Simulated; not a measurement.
Species: C10H8N2, SMILES `c1ccc(-c2ncccn2)cc1` (C–C–C–N torsion 180°) (charge 0, multiplicity 1), formula C$_{10}$H$_{8}$N$_{2}$.

Problem. How many basis functions does frozen-core CCSD(T)/cc-pVDZ // B3LYP-D3(BJ)/def2-SVP use, how many core orbitals are frozen, and how many electrons are correlated?

Solution. 208 basis functions and 12 frozen orbitals, which leaves 58 correlated electrons. Core time is of the order of minutes.
